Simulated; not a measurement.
Species: Mt. Configuration: [Rn] 5f14 6d7 7s2 (a chosen configuration; the ground configuration is not known).

All-electron calculation, scalar-relativistic Kohn-Sham, exchange-only B88, spin-polarised, spherical densities, finite nucleus; open shells are filled with parallel spins first (spin-orbit coupling, left out, can overturn this in heavy ions); Fermi nuclear charge, rms radius 6.02 fm (estimated from 0.836 A^(1/3) + 0.57 fm). Program: a radial shooting solver on a logarithmic mesh with Libxc functionals.

Energy parts (eV):
| part | energy |
|---|---|
| total | -1186004.74 |
| kinetic | 1534201.79 |
| electron-nucleus | -3129137.85 |
| Hartree | 426430.85 |
| exchange | -17499.52 |

Orbitals (lengths in bohr, moments of r in powers of bohr; <r^-3> diverges for s and p1/2):
orbital  occ.  eigenvalue (eV)  <r^-3>
1s up       1        -178481.8       -
1s down     1        -178481.9       -
2s up       1        -35844.97       -
2s down     1        -35844.89       -
2p up       3        -27456.15  101800
2p down     3        -27456.08  101800
3s up       1        -9526.757       -
3s down     1        -9526.728       -
3p up       3        -7278.935   26480
3p down     3        -7278.906   26480
3d up       5        -5831.564    2420
3d down     5        -5831.508    2420
4s up       1        -2671.819       -
4s down     1        -2671.750       -
4p up       3        -1943.556    7588
4p down     3        -1943.495    7588
4d up       5        -1392.418   651.5
4d down     5        -1392.344   651.5
4f up       7        -868.8526   152.6
4f down     7        -868.7830   152.6
5s up       1        -667.9536       -
5s down     1        -667.7855       -
5p up       3        -427.6972    2116
5p down     3        -427.5495    2116
5d up       5        -230.0165   158.2
5d down     5        -229.8671   158.3
5f up       7         -48.9250   25.21
5f down     7         -48.5744   25.36
6s up       1        -111.2557       -
6s down     1        -110.4949       -
6p up       3         -50.2149   382.6
6p down     3         -48.7542   390.4
6d up       5          -5.7682   13.77
6d down     2          -3.9269   13.39
7s up       1          -7.8973       -
7s down     1          -6.4709       -

The highest occupied level is 6d down at -3.927 eV. Summed over all electrons, <r^2> = 83.22 bohr^2, which gives a Langevin (diamagnetic) susceptibility term of -65.9 x 10^-6 cm^3/mol. Spin moment in Bohr magnetons: 3.

The run behind this took 0.53 s on one thread (processor not recorded).
